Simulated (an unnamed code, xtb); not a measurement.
**Two conformers of CH2AlFSi**

We compare X, `[F][AlH][CH]=[Si]`, a singlet, with Y, `[F][AlH][CH]=[Si]`, a singlet. Both are isolated molecules in the gas phase, relaxed with B3LYP-D3(BJ)/def2-SVP.

X (Å):

```xyz
6

C     0.0992    0.6353    0.9898
Al    0.1343   -0.4624   -0.5882
F    -0.6498   -1.9416   -0.5002
Si   -0.7529   -0.0929    2.2721
H     0.8348   -0.0889   -1.9479
H     0.6323    1.5864    0.8575
```

Y (Å):

```xyz
6

C    -0.7377    0.2201   -0.5223
Al   -0.4531   -0.6161   -2.2323
F    -1.7970   -0.9619   -3.1639
Si    0.6718    0.5437    0.3738
H     0.9474   -1.0081   -2.8380
H    -1.8079    0.3892   -0.3350
```

Problem. Estimate E(Y) − E(X) at the level CCSD(T)/def2-TZVP.

Solution. Too close to call at this level: CCSD(T)/def2-TZVP gives E(Y) − E(X) = +0.97 kcal/mol.

Level by level:

```
                level               geometry  E(Y) − E(X) (kcal/mol)  departure from the last row (kcal/mol)  job, with rough time for the two
B3LYP-D3(BJ)/def2-SVP  B3LYP-D3(BJ)/def2-SVP                     +1.14                                   +0.17                optimisation, 47 s
         HF/def2-TZVP  B3LYP-D3(BJ)/def2-SVP                     +0.99                                   +0.02           part of the CCSD(T) run
        MP2/def2-TZVP  B3LYP-D3(BJ)/def2-SVP                     +1.07                                   +0.10           part of the CCSD(T) run
    CCSD(T)/def2-TZVP  B3LYP-D3(BJ)/def2-SVP                     +0.97                                                        single point, 59 s
```

The largest departure from CCSD(T)/def2-TZVP is that of B3LYP-D3(BJ)/def2-SVP, 0.17 kcal/mol. Levels run at GFN2-xTB geometries aren't shown.

With harmonic frequencies from B3LYP-D3(BJ)/def2-SVP (ideal gas, rigid rotor, one conformer each, 298.15 K, 1 atm): the zero-point term adds −0.05 kcal/mol; ΔH is +0.97 and ΔG +0.87 kcal/mol.

The correlated steps freeze 12 core orbitals. Programs: unnamed code; the last row on 1 thread of Arm Neoverse V1 on a shared host.

The machines were shared, and the unnamed code was a development build.
